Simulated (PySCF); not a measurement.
Field gradients from PBE0/pcSseg-1 densities (PySCF, non-relativistic) at GFN2-xTB geometries, isolated species, one conformer each; χzz is the principal value of largest magnitude, with Q(14N) = 0.02044 b, Q(17O) = −0.0256 b. Where η is near 1, a small change in the tensor can flip the sign of χzz. GFN2-xTB bond lengths can be off by several hundredths of an ångström, more for odd bonds, and the gradients follow them. These gradients aren't converged with respect to the basis.

Question: Rank these 14N sites by the size of the quadrupole coupling, smallest first.
A. N4 (ring nitrogen) in `[CH3:1][n+:2]1[n:3][n:4]([CH:5]2[CH2:6][CH2:7]2)[cH:8][c:9]1[SiH3:10]`
B. N10 (nitrile nitrogen) in `[CH2:1]=[CH:2][CH2:3][N:4]([SiH3:5])[C:6]1=[CH:7][C@H:8]1[C:9]#[N:10]`
C. N5 (pyridine-type nitrogen) in `[CH2:1]=[CH:2][c:3]1[n:4][n:5][cH:6][c:7]([CH3:8])[c:9]1[SiH3:10]`
D. N10 (silicon-bound nitrogen) in `[CH:1]#[C:2][CH2:3][Si@@H:4]1[CH2:5][C@H:6]([C:7]#[N:8])[CH2:9][NH:10]1`
E. N9 (pyridine-type nitrogen) in `[H]/[N:1]=[CH:2]\[CH2:3][SiH2:4][c:5]1[cH:6][cH:7][cH:8][n:9][cH:10]1`
F. The nitrogen bonded to 2 C and P of `CN(C)p1cccc1F`

Answer: A (1.868 MHz), B (4.530 MHz), D (5.081 MHz), E (5.504 MHz), F (5.819 MHz), C (6.408 MHz).

Q: These 17O couplings (χzz in MHz, η) are listed in rising order: (-11.88, 0.91); (-10.68, 0.34); (-8.602, 0.11). Assign them to: the silyl ether oxygen of `CO[Si@H](N)[SiH3]`; O8 (ring oxygen) in `[O:1]=[CH:2][O:3][CH2:4][n+:5]1[cH:6][cH:7][o:8][c:9]1[F:10]`; the ether oxygen of `C=NCOC`.

A: -11.88 MHz, η 0.91: the ether oxygen of `C=NCOC`; -10.68 MHz, η 0.34: the silyl ether oxygen of `CO[Si@H](N)[SiH3]`; -8.602 MHz, η 0.11: O8 (ring oxygen) in `[O:1]=[CH:2][O:3][CH2:4][n+:5]1[cH:6][cH:7][o:8][c:9]1[F:10]`.

All sites together:

```tsv
nucleus	site	Vzz (au)	η	χzz (MHz)
14N	N5 (pyridine-type nitrogen) in [CH2:1]=[CH:2][c:3]1[n:4][n:5][cH:6][c:7]([CH3:8])[c:9]1[SiH3:10]	-1.334	0.24	-6.408
14N	N10 (nitrile nitrogen) in [CH2:1]=[CH:2][CH2:3][N:4]([SiH3:5])[C:6]1=[CH:7][C@H:8]1[C:9]#[N:10]	-0.943	0.14	-4.530
14N	N10 (silicon-bound nitrogen) in [CH:1]#[C:2][CH2:3][Si@@H:4]1[CH2:5][C@H:6]([C:7]#[N:8])[CH2:9][NH:10]1	-1.058	0.40	-5.081
14N	N4 (ring nitrogen) in [CH3:1][n+:2]1[n:3][n:4]([CH:5]2[CH2:6][CH2:7]2)[cH:8][c:9]1[SiH3:10]	0.389	0.75	1.868
14N	N9 (pyridine-type nitrogen) in [H]/[N:1]=[CH:2]\[CH2:3][SiH2:4][c:5]1[cH:6][cH:7][cH:8][n:9][cH:10]1	-1.146	0.40	-5.504
14N	the nitrogen bonded to 2 C and P of CN(C)p1cccc1F	-1.212	0.02	-5.819
17O	the silyl ether oxygen of CO[Si@H](N)[SiH3]	1.775	0.34	-10.68
17O	O8 (ring oxygen) in [O:1]=[CH:2][O:3][CH2:4][n+:5]1[cH:6][cH:7][o:8][c:9]1[F:10]	1.430	0.11	-8.602
17O	the ether oxygen of C=NCOC	1.975	0.91	-11.88
```

Run times: 9 timed runs behind this (PBE0/pcSseg-1 NMR shielding; inputs of 12 to 22 atoms) took 10 s to 3.1 min of wall time each (median 62 s), on one thread of various Arm Neoverse and Intel Xeon processors (where recorded). Some hosts were shared with other jobs, which can slow a run.
